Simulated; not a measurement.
The gradient vanishes at this geometry of SnH2F2 (point group C2v).

```xyz
5

Sn    -0.1077    -0.1077     0.0000
F      1.8495    -0.0069     0.0000
F     -0.0069     1.8495     0.0000
H     -1.8501     0.1153     0.0000
H      0.1153    -1.8501     0.0000
```
Charge 0, spin multiplicity 1.

Question: Is this stationary point a minimum or a saddle point for PBE/def2-TZVP with def2 ECPs, restricted? Give the evidence from the Hessian.

Answer: First-order saddle, 528i cm⁻¹. Harmonic wavenumbers (cm⁻¹): 528i, 253, 501, 508, 573, 624, 810, 1713, 1745. The lowest imaginary mode moves mainly H4, H5. Stepping along it and relaxing lowers the energy by 167.0 kJ/mol: the bonds are kept, in a shape that is four-coordinate with largest angles of 124° and 107° (that point against this one: H–Sn 1.71 against 1.76 Å; sorted bond angles differing by up to 63°), and the point group is then C2v (minimum).
